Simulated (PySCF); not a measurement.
NICS in one family of compounds.

Definitions: NICS(0) = −σiso at the ring centroid; NICS(1) = −σiso and NICS(1)zz = −σzz at ±1 Å along the ring normal z. Level: GIAO PBE0/pcSseg-1 (PySCF, non-relativistic, gas phase) on the GFN2-xTB geometries, one conformer each. Atom numbers follow the mapped SMILES.

Question: Order these rings by mean NICS(1)zz, lowest (most negative) first (ppm).
A. ring C1–O2–C3–C4–P8 in `[cH:1]1[o:2][cH:3][c:4]([CH:5]2[CH2:6][CH2:7]2)[p:8]1`
B. ring C2–C3–O4–C5–P6 in `[CH3:1][c:2]1[cH:3][o:4][cH:5][p:6]1`
C. ring C3–O4–C5–C6–P7 in `[N:1]#[C:2][c:3]1[o:4][cH:5][cH:6][p:7]1`
D. ring C5–O6–C7–C8–P9 in `[CH3:1][Si:2]([CH3:3])([CH3:4])[c:5]1[o:6][cH:7][cH:8][p:9]1`

Answer: D (-27.9), C (-26.8), B (-25.8), A (-24.7).

| SMILES | ring | NICS(0) | NICS(1) | NICS(1)zz | HOMA | rms pucker (Å) | ring atoms with four or more neighbours |
| --- | --- | --- | --- | --- | --- | --- | --- |
| C[Si](C)(C)c1occp1 | 5-membered ring with O and P; formal bonds all aromatic | -12.0 | -11.7 | -27.9 | 0.48 | 0.00 | 0 |
| N#Cc1occp1 | 5-membered ring with O and P; formal bonds all aromatic | -12.4 | -11.4 | -26.8 | 0.49 | 0.00 | 0 |
| Cc1cocp1 | 5-membered ring with O and P; formal bonds all aromatic | -11.5 | -10.9 | -25.8 | 0.46 | 0.00 | 0 |
| c1occ(C2CC2)p1 | 5-membered ring with O and P; formal bonds all aromatic | -11.3 | -10.7 | -24.7 | 0.47 | 0.00 | 0 |

NICS(0) gives another order. The isotropic NICS(1) gives the same order. HOMA uses Krygowski's 1993 parameters. NICS(1) and NICS(1)zz are means over the two faces.

Run times: 4 timed runs behind this (PBE0/pcSseg-1 NMR shielding; inputs of 9 to 20 atoms) needed 12 s to 2.2 min of wall time each, on one thread of AMD EPYC 7R43 or Arm Neoverse V1 (where recorded). Some hosts were shared with other jobs.
